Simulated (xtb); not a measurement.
xtb input:

```bash
xtb mol.xyz --gfn 2 --ohess tight --chrg 0 --uhf 0
```
mol.xyz:
```
2

Cd     0.05650107    -0.03701077    -1.12983419
Se    -0.08136743     0.07178100     1.17701457
```

Question: What final total energy does it print?

Answer: -3.77238 Eh (GFN2-xTB).
